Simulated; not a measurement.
Neutral actinium, 89 electrons, occupied as [Rn] 6d1 7s2. Method: scalar-relativistic Kohn-Sham, LDA (Slater exchange, VWN5 correlation), spin-unpolarised, spherical densities, finite nucleus; Fermi nuclear charge, rms radius 5.6697 fm; hard spherical wall at 6 bohr; computed with a radial shooting solver on a logarithmic mesh with Libxc functionals.

Unscreened Slater integrals over Kohn-Sham orbitals (eV). Empty in this configuration: 7p.

| integral | value |
|---|---|
| F0(6d,6d) | 8.2089 |
| F2(6d,6d) | 4.5180 |
| F4(6d,6d) | 3.0490 |
| F0(6d,7s) | 7.4675 |
| G2(6d,7s) | 3.1774 |
| F0(6d,6p) | 9.4758 |
| F2(6d,6p) | 4.4068 |
| G1(6d,6p) | 4.6210 |
| G3(6d,6p) | 2.8938 |
| F0(6d,6s) | 9.8704 |
| G2(6d,6s) | 2.0995 |
| F0(6d,7p) | 7.1182 |
| F2(6d,7p) | 3.5088 |
| G1(6d,7p) | 2.2013 |
| G3(6d,7p) | 1.8480 |
| F0(7s,7s) | 7.0276 |
| F0(7s,6p) | 8.2086 |
| G1(7s,6p) | 1.0524 |
| F0(7s,6s) | 8.4696 |
| G0(7s,6s) | 0.44404 |
| F0(7s,7p) | 6.7615 |
| G1(7s,7p) | 4.2464 |
| F0(6p,6p) | 12.296 |
| F2(6p,6p) | 6.6854 |
| F0(6p,6s) | 13.485 |
| G1(6p,6s) | 8.3707 |
| F0(6p,7p) | 7.8222 |
| F2(6p,7p) | 2.7242 |
| G0(6p,7p) | 0.60712 |
| G2(6p,7p) | 0.87657 |
| F0(6s,6s) | 15.267 |
| F0(6s,7p) | 8.1144 |
| G1(6s,7p) | 1.1486 |
| F0(7p,7p) | 6.5688 |
| F2(7p,7p) | 3.7717 |

Derived for the open shells (J is the average intra-shell exchange parameter used in DFT+U). 6d: Racah B = F2/49 - 5 F4/441 = 0.05763 eV, C = 35 F4/441 = 0.2420 eV, C/B = 4.20, F4/F2 = 0.675, J = (F2 + F4)/14 = 0.5405 eV.

The run behind this took 0.15 s of wall time on one thread (processor not recorded).
